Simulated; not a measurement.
Reactions of FGaH2O, SMILES `[OH][GaH][F]`.

Program: an electronic-structure code. Geometries: PBE0-D4/def2-TZVP. ΔE: electronic, gas phase. CCSD(T)/CBS adds triple-zeta CCSD(T) − MP2 to the extrapolated MP2 energy (def2 sets, frozen cores). This one scheme is used for every species. DFT in def2-TZVPP. B3LYP here is the variant with VWN-RPA as its local correlation; programs differ in this. Elements past krypton have def2 core potentials. For Br, Ga, Ge, In outer-core shells are correlated without core-valence functions, which leaves a few kJ/mol of doubt a bond. Scalar relativity is left out up to krypton. One conformer a species, not always the lowest. Close contacts that the SMILES don't draw, and that count in the energies: S···Ga 2.77 Å in `[F][GaH][CH2]S`.

```tsv
reaction	B3LYP-D4 (kcal/mol)	B2PLYP (kcal/mol)	MP2/CBS(def2) (kcal/mol)
`[OH][GaH][F]` + `C[CH2][GeH]([F])[Cl]` → `C[CH2][Ga]([OH])[F]` + `[F][GeH2][Cl]`	3.0	2.8	3.0
`[OH][GaH][F]` + `C[NH][InH2]` → `[OH][GaH][NH][InH2]` + fluoromethane	10.7	11.0	9.8
`[OH][GaH][F]` + H₂S → `[F][GaH][SH]` + H₂O	-8.4	-7.3	-9.0
`[OH][GaH][F]` + `C=NCS` → `[F][GaH][CH2]S` + `C=NO`	42.4	44.9	47.1
`[OH][GaH][F]` + `B[CH]([GeH3])Br` → `[OH][GaH][Br]` + `B[CH](F)[GeH3]`	-1.7	0.0	4.0
`[OH][GaH][F]` + `[SiH3][O][GeH]` → `[OH][Ga]([F])[O][SiH3]` + `[GeH2]`	9.6	8.8	9.1
`[OH][GaH][F]` + CH₃OH → `C[O][GaH][OH]` + H–F	7.4	7.9	5.1
```

Give the CCSD(T)/CBS values in the same order. (Best estimate.)

The program gave: 2.8, 9.4, -8.8, 44.1, 1.4, 8.2, 5.7 kcal/mol.

Largest T1 diagnostic: 0.016, for `C[NH][InH2]`.

Wall-clock times of runs on species here (2 to 11 atoms): PBE0-D4/def2-TZVPP single point (22 runs), 0.15 to 6 s each on 2 to 4 threads; PBE0-D4/def2-TZVP vibrational analysis (20 runs), 0.8 s to 3.2 min each on 2 to 4 threads, plus one NVIDIA H100 GPU for one of the runs. They ran on various AMD EPYC, Arm Neoverse and Intel Xeon processors (where recorded). Some hosts and some GPUs were shared, so the times are rough. The program was a development build.
